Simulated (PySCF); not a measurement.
PySCF job for CH₃Si, SMILES C[Si] (connectivity only; charge and spin as stated), charge +1, multiplicity 1, M06-2X/def2-TZVPD. Geometry: r2SCAN-D4/def2-TZVP. The spin state was assumed, not searched. The isomer is the one that the SMILES or the coordinates give; other isomers of the formula were not compared.

```python
import numpy as np
from pyscf import gto, scf, dft, lo
from pyscf.data import radii
from pyscf.prop.polarizability import rks as pol

mol = gto.M(
    atom='''
    C    -0.00000000   -0.00000000   -1.04418288
    Si    0.00000000    0.00000000    0.75705222
    H     0.88978408    0.51371708   -1.44454459
    H    -0.88978407    0.51371707   -1.44454459
    H    -0.00000000   -1.02743414   -1.44454458
    ''',
    basis='def2-TZVPD',
    charge=1,
    spin=0,
    symmetry=True,
    max_memory=1600,
    verbose=4,
)
mf = dft.RKS(mol, xc='m06-2x').density_fit(auxbasis='def2-universal-jkfit')
mf.grids.level = 4
mf.conv_tol = 1e-10
mf.max_cycle = 100
mf.kernel()
mf.analyze()

# [left out here: the lines that compute and print the populations, bond orders and multipoles]
```

It prints:

```
PySCF version 2.14.0

[INPUT] verbose = 4
[INPUT] num. atoms = 5
[INPUT] num. electrons = 22
[INPUT] charge = 1
[INPUT] spin (= nelec alpha-beta = 2S) = 0
[INPUT] symmetry True subgroup None
[INPUT] Mole.unit = angstrom
[INPUT] Symbol           X                Y                Z      unit          X                Y                Z       unit  Magmom
[INPUT]  1 C      0.000000000000   0.000000000000  -1.044182880000 AA    0.000000000000   0.000000000000  -1.973219667160 Bohr   0.0
[INPUT]  2 Si     0.000000000000   0.000000000000   0.757052220000 AA    0.000000000000   0.000000000000   1.430621357794 Bohr   0.0
[INPUT]  3 H      0.889784080000   0.513717080000  -1.444544590000 AA    1.681448221198   0.970784586711  -2.729793649822 Bohr   0.0
[INPUT]  4 H     -0.889784070000   0.513717070000  -1.444544590000 AA   -1.681448202301   0.970784567814  -2.729793649822 Bohr   0.0
[INPUT]  5 H      0.000000000000  -1.027434140000  -1.444544580000 AA    0.000000000000  -1.941569135628  -2.729793630925 Bohr   0.0

nuclear repulsion = 43.356299589747
point group symmetry = C3v, use subgroup Cs
symmetry origin: [8.21620057e-10 8.21620057e-10 3.28648025e-09]
symmetry axis x: [-4.02869789e-10  1.00000000e+00  1.28465206e-09]
symmetry axis y: [-7.50709319e-10 -1.28465206e-09  1.00000000e+00]
symmetry axis z: [1.00000000e+00 4.02869788e-10 7.50709320e-10]
num. orbitals of irrep A' = 70
num. orbitals of irrep A" = 37
number of shells = 43
number of NR pGTOs = 154
number of NR cGTOs = 107
basis = def2-TZVPD
ecp = {}


[settings echo left out]
init E= -329.290723279438
HOMO (A') = -0.270216724442111  LUMO (A') = -0.0987353692541362  gap/eV = 4.66625
cycle= 1 E= -329.000587587486  delta_E= 0.29  |g|= 0.326  |ddm|= 1.68
HOMO (A') = -0.582088764185798  LUMO (A") = -0.346164390355038  gap/eV = 6.41983
cycle= 2 E= -329.019302685946  delta_E= -0.0187  |g|= 0.25  |ddm|= 0.829
HOMO (A') = -0.578508459112182  LUMO (A') = -0.315172564659314  gap/eV = 7.16573
[...]
One-electron Energy =                 -533.701435615964897
Two-electron Energy =                  161.309688576630862
Two-electron Coulomb Energy =          188.414158760530739
DFT Exchange-Correlation Energy =      -27.104470183899874
HOMO-LUMO gap [eV] =                     7.160021362648838
Wave-function symmetry = A'
occupancy for each irrep:     A'   A"
                               9    2
**** MO energy ****
MO #1 (A' #1), energy= -67.3449774998263 occ= 2
MO #2 (A' #2), energy= -10.7479902768549 occ= 2
MO #3 (A' #3), energy= -5.87722021290532 occ= 2
MO #4 (A" #1), energy= -4.18509791154812 occ= 2
MO #5 (A' #4), energy= -4.18509790745551 occ= 2
MO #6 (A' #5), energy= -4.17893821358084 occ= 2
MO #7 (A' #6), energy= -1.03381608668285 occ= 2
MO #8 (A' #7), energy= -0.762666320592579 occ= 2
MO #9 (A' #8), energy= -0.702096487212177 occ= 2
MO #10 (A" #2), energy= -0.702094813243494 occ= 2
MO #11 (A' #9), energy= -0.567427755196384 occ= 2
MO #12 (A' #10), energy= -0.304301821170593 occ= 0
MO #13 (A" #3), energy= -0.304301349999388 occ= 0
MO #14 (A' #11), energy= -0.15544938466325 occ= 0
MO #15 (A' #12), energy= -0.118698796337912 occ= 0
MO #16 (A" #4), energy= -0.097182430622345 occ= 0
MO #17 (A' #13), energy= -0.0971820966493948 occ= 0
MO #18 (A' #14), energy= -0.0764217367970298 occ= 0
MO #19 (A" #5), energy= -0.0663429493314327 occ= 0
MO #20 (A' #15), energy= -0.0663428828324311 occ= 0
MO #21 (A" #6), energy= -0.0455859768687059 occ= 0
MO #22 (A' #16), energy= -0.0455859132465034 occ= 0
MO #23 (A' #17), energy= -0.0157266074018025 occ= 0
MO #24 (A" #7), energy= 0.00787687491759748 occ= 0
MO #25 (A' #18), energy= 0.00787695356005398 occ= 0
MO #26 (A' #19), energy= 0.0105413709637276 occ= 0
MO #27 (A" #8), energy= 0.0326803459452236 occ= 0
MO #28 (A' #20), energy= 0.0326804732381009 occ= 0
MO #29 (A" #9), energy= 0.081102091717983 occ= 0
MO #30 (A' #21), energy= 0.0811027754051443 occ= 0
MO #31 (A' #22), energy= 0.0989975508976909 occ= 0
MO #32 (A' #23), energy= 0.107621573273522 occ= 0
MO #33 (A" #10), energy= 0.10997274663718 occ= 0
MO #34 (A' #24), energy= 0.109973100682995 occ= 0
MO #35 (A" #11), energy= 0.133992990989415 occ= 0
MO #36 (A' #25), energy= 0.146614941422555 occ= 0
MO #37 (A" #12), energy= 0.158586309249969 occ= 0
MO #38 (A' #26), energy= 0.158588048384037 occ= 0
MO #39 (A' #27), energy= 0.186838379906606 occ= 0
MO #40 (A' #28), energy= 0.201534507279288 occ= 0
MO #41 (A" #13), energy= 0.201534595652628 occ= 0
MO #42 (A' #29), energy= 0.231428574520859 occ= 0
MO #43 (A" #14), energy= 0.231429000191159 occ= 0
MO #44 (A' #30), energy= 0.269036426159968 occ= 0
MO #45 (A' #31), energy= 0.318265838988971 occ= 0
MO #46 (A" #15), energy= 0.318266060803542 occ= 0
MO #47 (A' #32), energy= 0.319440399408919 occ= 0
MO #48 (A" #16), energy= 0.368150763893791 occ= 0
MO #49 (A' #33), energy= 0.368151274783308 occ= 0
MO #50 (A' #34), energy= 0.406520175814084 occ= 0
MO #51 (A' #35), energy= 0.508731053733854 occ= 0
MO #52 (A" #17), energy= 0.54236289730964 occ= 0
MO #53 (A' #36), energy= 0.542367229462081 occ= 0
MO #54 (A' #37), energy= 0.548579272621296 occ= 0
MO #55 (A' #38), energy= 0.665267353492577 occ= 0
MO #56 (A" #18), energy= 0.665267852309606 occ= 0
MO #57 (A' #39), energy= 0.757513094106681 occ= 0
MO #58 (A" #19), energy= 0.757514382719499 occ= 0
MO #59 (A" #20), energy= 0.768143120004432 occ= 0
MO #60 (A' #40), energy= 0.782247526749968 occ= 0
MO #61 (A' #41), energy= 0.794785358572891 occ= 0
MO #62 (A' #42), energy= 0.861427504127096 occ= 0
MO #63 (A" #21), energy= 0.861428248954468 occ= 0
MO #64 (A" #22), energy= 0.902093680705551 occ= 0
MO #65 (A' #43), energy= 0.902094420358718 occ= 0
MO #66 (A' #44), energy= 0.99106358897604 occ= 0
MO #67 (A" #23), energy= 0.99106467574714 occ= 0
MO #68 (A' #45), energy= 1.08844521966139 occ= 0
MO #69 (A" #24), energy= 1.09361039646764 occ= 0
MO #70 (A' #46), energy= 1.09361146519797 occ= 0
MO #71 (A' #47), energy= 1.14577488220516 occ= 0
MO #72 (A' #48), energy= 1.27074219247928 occ= 0
MO #73 (A" #25), energy= 1.27074345354534 occ= 0
MO #74 (A' #49), energy= 1.4283307700019 occ= 0
MO #75 (A" #26), energy= 1.43208069751554 occ= 0
MO #76 (A' #50), energy= 1.57452670812067 occ= 0
MO #77 (A" #27), energy= 1.57452985235001 occ= 0
MO #78 (A' #51), energy= 1.58559654762024 occ= 0
MO #79 (A' #52), energy= 1.73504904615443 occ= 0
MO #80 (A' #53), energy= 1.88728008185846 occ= 0
MO #81 (A" #28), energy= 1.88728416471278 occ= 0
MO #82 (A' #54), energy= 1.94166084753004 occ= 0
MO #83 (A" #29), energy= 2.19774666461458 occ= 0
MO #84 (A' #55), energy= 2.19775046243736 occ= 0
MO #85 (A' #56), energy= 2.25891091694165 occ= 0
MO #86 (A" #30), energy= 2.269212392627 occ= 0
MO #87 (A' #57), energy= 2.26922358692413 occ= 0
MO #88 (A" #31), energy= 2.46184807179606 occ= 0
MO #89 (A' #58), energy= 2.46187244394391 occ= 0
MO #90 (A' #59), energy= 2.70324887055242 occ= 0
MO #91 (A' #60), energy= 2.92785413313393 occ= 0
MO #92 (A" #32), energy= 2.92785697512357 occ= 0
MO #93 (A" #33), energy= 3.08167022243302 occ= 0
MO #94 (A" #34), energy= 3.08219370924736 occ= 0
MO #95 (A' #61), energy= 3.08220431627483 occ= 0
MO #96 (A' #62), energy= 3.09352178305548 occ= 0
MO #97 (A" #35), energy= 3.37685222294267 occ= 0
MO #98 (A' #63), energy= 3.37686446220554 occ= 0
MO #99 (A' #64), energy= 3.39580202926867 occ= 0
MO #100 (A" #36), energy= 4.06686943690184 occ= 0
MO #101 (A' #65), energy= 4.06699337903441 occ= 0
MO #102 (A' #66), energy= 4.21374010106419 occ= 0
MO #103 (A' #67), energy= 5.95764448070759 occ= 0
MO #104 (A" #37), energy= 5.95764504885355 occ= 0
MO #105 (A' #68), energy= 6.29073087479206 occ= 0
MO #106 (A' #69), energy= 10.2298259600844 occ= 0
MO #107 (A' #70), energy= 22.1517076024682 occ= 0
 ** Mulliken pop on meta-lowdin orthogonal AOs  **
 ** Mulliken pop  **
pop of  0 C 1s            1.99995
pop of  0 C 2s            1.07988
pop of  0 C 3s            0.00161
pop of  0 C 4s            0.00419
pop of  0 C 5s            0.00018
pop of  0 C 6s            0.00023
pop of  0 C 2px           1.16286
pop of  0 C 2py           1.16286
pop of  0 C 2pz           1.22119
pop of  0 C 3px           0.00046
pop of  0 C 3py           0.00046
pop of  0 C 3pz           0.00176
pop of  0 C 4px           0.00057
pop of  0 C 4py           0.00057
pop of  0 C 4pz           0.00172
pop of  0 C 3dxy          0.00138
pop of  0 C 3dyz          0.00015
pop of  0 C 3dz^2         0.00358
pop of  0 C 3dxz          0.00015
pop of  0 C 3dx2-y2       0.00138
pop of  0 C 4dxy          0.00009
pop of  0 C 4dyz          0.00082
pop of  0 C 4dz^2         0.00016
pop of  0 C 4dxz          0.00082
pop of  0 C 4dx2-y2       0.00009
pop of  0 C 5dxy          0.00009
pop of  0 C 5dyz          0.00000
pop of  0 C 5dz^2         0.00020
pop of  0 C 5dxz          0.00000
pop of  0 C 5dx2-y2       0.00009
pop of  0 C 4f-3          0.00097
pop of  0 C 4f-2          0.00004
pop of  0 C 4f-1          0.00004
pop of  0 C 4f+0          0.00164
pop of  0 C 4f+1          0.00004
pop of  0 C 4f+2          0.00004
pop of  0 C 4f+3          0.00000
pop of  1 Si 1s           1.99999
pop of  1 Si 2s           1.99970
pop of  1 Si 3s           1.78977
pop of  1 Si 4s           0.00423
pop of  1 Si 5s           0.00092
pop of  1 Si 6s           0.00040
pop of  1 Si 2px          1.99989
pop of  1 Si 2py          1.99989
pop of  1 Si 2pz          1.99995
pop of  1 Si 3px          0.08663
pop of  1 Si 3py          0.08662
pop of  1 Si 3pz          0.94292
pop of  1 Si 4px          0.00251
pop of  1 Si 4py          0.00251
pop of  1 Si 4pz          0.01045
pop of  1 Si 5px          0.00005
pop of  1 Si 5py          0.00005
pop of  1 Si 5pz          0.00142
pop of  1 Si 6px          0.00000
pop of  1 Si 6py          0.00000
pop of  1 Si 6pz          0.00013
pop of  1 Si 3dxy         0.00011
pop of  1 Si 3dyz         0.00272
pop of  1 Si 3dz^2        0.01350
pop of  1 Si 3dxz         0.00273
pop of  1 Si 3dx2-y2      0.00011
pop of  1 Si 4dxy         0.00000
pop of  1 Si 4dyz         0.00085
pop of  1 Si 4dz^2        0.00018
pop of  1 Si 4dxz         0.00085
pop of  1 Si 4dx2-y2      0.00000
pop of  1 Si 5dxy         0.00002
pop of  1 Si 5dyz         0.00006
pop of  1 Si 5dz^2        0.00102
pop of  1 Si 5dxz         0.00006
pop of  1 Si 5dx2-y2      0.00002
pop of  1 Si 4f-3         0.00000
pop of  1 Si 4f-2         0.00007
pop of  1 Si 4f-1         0.00002
pop of  1 Si 4f+0         0.00049
pop of  1 Si 4f+1         0.00002
pop of  1 Si 4f+2         0.00007
pop of  1 Si 4f+3         0.00000
pop of  2 H 1s            0.78979
pop of  2 H 2s            0.00385
pop of  2 H 3s            0.00280
pop of  2 H 2px           0.00061
pop of  2 H 2py           0.00029
pop of  2 H 2pz           0.00079
pop of  2 H 3px           0.00038
pop of  2 H 3py           0.00046
pop of  2 H 3pz           0.00064
pop of  3 H 1s            0.78979
pop of  3 H 2s            0.00385
pop of  3 H 3s            0.00280
pop of  3 H 2px           0.00061
pop of  3 H 2py           0.00029
pop of  3 H 2pz           0.00079
pop of  3 H 3px           0.00038
pop of  3 H 3py           0.00046
pop of  3 H 3pz           0.00064
pop of  4 H 1s            0.78979
pop of  4 H 2s            0.00385
pop of  4 H 3s            0.00280
pop of  4 H 2px           0.00014
pop of  4 H 2py           0.00077
pop of  4 H 2pz           0.00079
pop of  4 H 3px           0.00049
pop of  4 H 3py           0.00034
pop of  4 H 3pz           0.00064
 [note: PySCF takes these on meta-Lowdin orbitals]
 ** Mulliken atomic charges  **
charge of    0C =     -0.65026
charge of    1Si =      1.04909
charge of    2H =      0.20039
charge of    3H =      0.20039
charge of    4H =      0.20039

WARN: System has nonzero charge 1; the dipole moment is origin-dependent.
Location of origin: [0. 0. 0.]

Dipole moment(X, Y, Z, Debye):  0.00000, -0.00002,  0.67022
Mulliken charges [-0.9108  0.8585  0.3508  0.3508  0.3508] spin [0. 0. 0. 0. 0.]
lowdin charges [-0.3802  1.2037  0.0588  0.0588  0.0588] spin [0. 0. 0. 0. 0.]
meta_lowdin charges [-0.6503  1.0491  0.2004  0.2004  0.2004] spin [0. 0. 0. 0. 0.]
IAO charges [-0.8165  1.1263  0.2301  0.2301  0.2301] spin [0. 0. 0. 0. 0.]
bond order C1-Si2: Mayer 1.137, Wiberg (Lowdin) 1.733
bond order C1-H3: Mayer 0.860, Wiberg (Lowdin) 0.920
bond order Si2-H3: Mayer 0.032, Wiberg (Lowdin) 0.210
bond order C1-H4: Mayer 0.860, Wiberg (Lowdin) 0.920
bond order Si2-H4: Mayer 0.032, Wiberg (Lowdin) 0.210
bond order H3-H4: Mayer 0.023, Wiberg (Lowdin) 0.122
bond order C1-H5: Mayer 0.860, Wiberg (Lowdin) 0.920
bond order Si2-H5: Mayer 0.032, Wiberg (Lowdin) 0.210
bond order H3-H5: Mayer 0.023, Wiberg (Lowdin) 0.122
bond order H4-H5: Mayer 0.023, Wiberg (Lowdin) 0.122
dipole / D [ 0.     -0.      0.6702] traceless quadrupole (Buckingham) / D A [[-0.5406  0.     -0.    ]
 [ 0.     -0.5406  0.    ]
 [-0.      0.      1.0812]]
ESP charges [-0.1163  0.7529  0.1216  0.1216  0.1203]
Isotropic polarizability 32.2819580913
Polarizability anisotropy 8.91540286445
```

The calculation finished and met its thresholds.
